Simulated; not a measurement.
Gas-phase electronic energies from the program, PBE0-D4/def2-TZVP geometries. CCSD(T)/CBS is the MP2 limit (def2-TZVPP, def2-QZVPP) plus CCSD(T) − MP2 in def2-TZVPP, frozen cores. Functionals use def2-TZVPP. For Ge outer-core shells are correlated without core-valence functions, which leaves a few kJ/mol of doubt a bond. Scalar relativity is left out up to krypton. One conformer a species, not always the lowest.

Consider the redistribution: `N[B]([GeH3])CF` + `OCN[SiH3]` → `NB(O)CF` + `[SiH3]N[CH2][GeH3]`.

`N[B]([GeH3])CF`:

Z-matrix (Å, degrees):
```
Ge
B 1 2.069
H 1 1.539 2 112.3
H 1 1.547 2 110.3 3 119.4
H 1 1.539 2 112.3 3 -121.1
C 2 1.579 1 120.9 3 60.4
N 2 1.389 1 119.7 3 -119.5
F 6 1.392 2 112.5 1 0.1
H 6 1.098 2 111.2 1 -120.3
H 6 1.098 2 111.2 1 120.6
H 7 1.009 2 123.9 1 -180.0
H 7 1.006 2 123.0 1 0.0
```

`OCN[SiH3]`:

Z-matrix (Å, degrees):
```
C
N 1 1.432
O 1 1.405 2 112.6
H 1 1.100 2 107.8 3 123.0
H 1 1.095 2 112.6 3 -118.2
Si 2 1.720 1 124.6 3 -131.5
H 2 1.009 1 113.6 3 66.4
H 3 0.962 1 107.2 2 51.8
H 6 1.492 2 115.2 1 -74.4
H 6 1.487 2 108.0 1 45.4
H 6 1.485 2 107.6 1 165.3
```

`NB(O)CF`:

Z-matrix (Å, degrees):
```
C
F 1 1.397
B 1 1.583 2 111.5
H 1 1.096 2 107.7 3 -122.5
H 1 1.096 2 107.7 3 122.4
O 3 1.372 1 115.9 2 -179.9
N 3 1.399 1 119.2 2 0.1
H 6 0.959 3 114.7 1 -180.0
H 7 1.004 3 125.6 1 -180.0
H 7 1.005 3 119.9 1 -0.0
```

`[SiH3]N[CH2][GeH3]`:

Z-matrix (Å, degrees):
```
Si
N 1 1.719
H 1 1.486 2 107.4
H 1 1.495 2 114.8 3 120.7
H 1 1.488 2 108.5 3 -119.9
C 2 1.449 1 122.7 3 175.5
H 2 1.008 1 118.1 3 -31.1
Ge 6 1.970 2 111.2 1 -150.8
H 6 1.099 2 113.5 1 85.4
H 6 1.095 2 109.1 1 -33.0
H 8 1.542 6 108.2 2 -52.6
H 8 1.540 6 111.1 2 -172.2
H 8 1.537 6 110.1 2 66.1
```

Question: Is it downhill or uphill in electronic energy at CCSD(T)/CBS, and by how much? (Best estimate.)

Answer: the program gave: Downhill: ΔE = -37.3 kcal/mol.

Question: What do these levels give: PBE-D4, PBE, PBE0, HF/def2-TZVPP, SCS-MP2/def2-TZVPP, CCSD(T)/def2-TZVPP? (Estimate.)

Answer: The calculation gave: PBE-D4 -33.9, PBE -33.8, PBE0 -35.2, HF/def2-TZVPP -39.1, SCS-MP2/def2-TZVPP -38.3, CCSD(T)/def2-TZVPP -37.0 kcal/mol.

Largest T1 diagnostic among the species: 0.012.

From PBE to PBE0 (25 % exact exchange), in def2-TZVPP and without D4, ΔE moves by −1.4 kcal/mol.

Wall times of runs on species here (10 to 13 atoms): PBE-D4/def2-TZVPP single point (4 runs), 2.2 to 3.4 s each; PBE0-D4/def2-TZVPP single point (4 runs), 2.5 to 4.4 s each; MP2/def2-QZVPP single point (4 runs), 22 to 39 s each; PBE0-D4/def2-TZVP relaxation (4 runs), 24 to 75 s each; PBE0-D4/def2-TZVP vibrational analysis (2 runs), 2.3 to 2.7 min each; CCSD(T)/def2-TZVPP single point (4 runs), 1.9 to 7.4 min each. They ran on 4 threads of AMD EPYC 7R43 or Arm Neoverse V1 (where recorded). Some hosts were shared, and the program was a development build.
